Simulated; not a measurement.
Calculated with an electronic-structure code (gas phase, PBE0-D4/def2-TZVP geometries, no zero-point term in ΔE). CBS: MP2 limit from def2 TZ/QZ plus the TZ coupled-cluster correction, frozen cores. This one scheme is used for every species. DFT in def2-TZVPP. B3LYP here is the variant with VWN-RPA as its local correlation; programs differ in this. For Ti outer-core shells are correlated without core-valence functions, which leaves a few kJ/mol of doubt a bond. Scalar relativity is left out up to krypton. One conformer a species, not always the lowest.

`C[O][Ti]([OH])([F])[F]` + NH₃ → `[NH2][Ti]([OH])([F])[F]` + CH₃OH  (ligand exchange at a Ti–O bond)

```json
{"level": "B3LYP-D4", "ΔE (kJ/mol)": "75.6", "difference from CCSD(T)/CBS": "3.3"}
{"level": "ωB97X-V", "ΔE (kJ/mol)": "73.3", "difference from CCSD(T)/CBS": "1.0"}
{"level": "PBE0", "ΔE (kJ/mol)": "71.4", "difference from CCSD(T)/CBS": "-0.9"}
{"level": "B3LYP", "ΔE (kJ/mol)": "74.7", "difference from CCSD(T)/CBS": "2.4"}
{"level": "MP2/def2-TZVPP", "ΔE (kJ/mol)": "78.4", "difference from CCSD(T)/CBS": "6.1"}
{"level": "SCS-MP2/def2-TZVPP", "ΔE (kJ/mol)": "76.9", "difference from CCSD(T)/CBS": "4.6"}
{"level": "CCSD/def2-TZVPP", "ΔE (kJ/mol)": "73.6", "difference from CCSD(T)/CBS": "1.3"}
{"level": "CCSD(T)/def2-TZVPP", "ΔE (kJ/mol)": "76.0", "difference from CCSD(T)/CBS": "3.7"}
{"level": "HF/def2-QZVPP", "ΔE (kJ/mol)": "73.3", "difference from CCSD(T)/CBS": "1.0"}
{"level": "SCS-MP2/def2-QZVPP", "ΔE (kJ/mol)": "74.9", "difference from CCSD(T)/CBS": "2.6"}
{"level": "CCSD(T)/CBS", "ΔE (kJ/mol)": "72.3", "difference from CCSD(T)/CBS": "0"}
```

Largest T1 diagnostic among the species: 0.024, so the coupled-cluster value is less sure than usual.

CCSD(T)/CBS has its own doubt, a few kJ/mol and more with outer-core shells, so smaller differences from it don't rank the levels.

Wall-clock times of runs on species here (4 to 10 atoms): PBE0-D4/def2-TZVPP single point (4 runs), 0.46 to 1.9 s each on 2 to 4 threads, plus one NVIDIA H100 GPU for one of the runs; CCSD(T)/def2-QZVPP single point (2 runs), 10 to 87 s each on 2 threads. The processor was AMD EPYC 7R13 (where recorded). Some hosts and some GPUs were shared with other jobs. The program was a development build.
